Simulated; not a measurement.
Ds0.5+, 109.5 electrons, occupied as [Hg] 5f14 6p(up 3, down 2.5) 6d9 7s1 (fractional occupations, a model configuration). Calculated with a radial shooting solver on a logarithmic mesh with Libxc functionals: scalar-relativistic Kohn-Sham, PBE, spin-polarised, spherical densities, point nucleus; open shells are filled with parallel spins first (spin-orbit coupling, left out, can overturn this in heavy ions).

Unscreened Slater integrals over Kohn-Sham orbitals (hartree). They are taken over the spin-up orbitals.

\begin{tabular}{lr}
integral & value \\ \hline
F0(6d,6d) & 0.48802 \\
F2(6d,6d) & 0.25536 \\
F4(6d,6d) & 0.16935 \\
F0(6d,7s) & 0.40257 \\
G2(6d,7s) & 0.14750 \\
F0(6d,6p) & 0.57179 \\
F2(6d,6p) & 0.27252 \\
G1(6d,6p) & 0.30045 \\
G3(6d,6p) & 0.18856 \\
F0(6d,5f) & 0.61931 \\
F2(6d,5f) & 0.17701 \\
F4(6d,5f) & 0.086814 \\
G1(6d,5f) & 0.060669 \\
G3(6d,5f) & 0.053799 \\
G5(6d,5f) & 0.043187 \\
F0(7s,7s) & 0.35890 \\
F0(7s,6p) & 0.43844 \\
G1(7s,6p) & 0.049743 \\
F0(7s,5f) & 0.45947 \\
G3(7s,5f) & 0.018903 \\
F0(6p,6p) & 0.73343 \\
F2(6p,6p) & 0.40168 \\
F0(6p,5f) & 0.85993 \\
F2(6p,5f) & 0.34880 \\
G2(6p,5f) & 0.17197 \\
G4(6p,5f) & 0.13624 \\
F0(5f,5f) & 1.2012 \\
F2(5f,5f) & 0.61139 \\
F4(5f,5f) & 0.40717 \\
F6(5f,5f) & 0.30240 \\
\end{tabular}

Derived for the open shells (J is the average intra-shell exchange parameter used in DFT+U). 6p: J = F2/5 = 0.08034 hartree. 6d: Racah B = F2/49 - 5 F4/441 = 0.003291 hartree, C = 35 F4/441 = 0.01344 hartree, C/B = 4.08, F4/F2 = 0.663, J = (F2 + F4)/14 = 0.03034 hartree.

Timing: the run behind this took 0.52 s of wall time on one thread (processor not recorded).
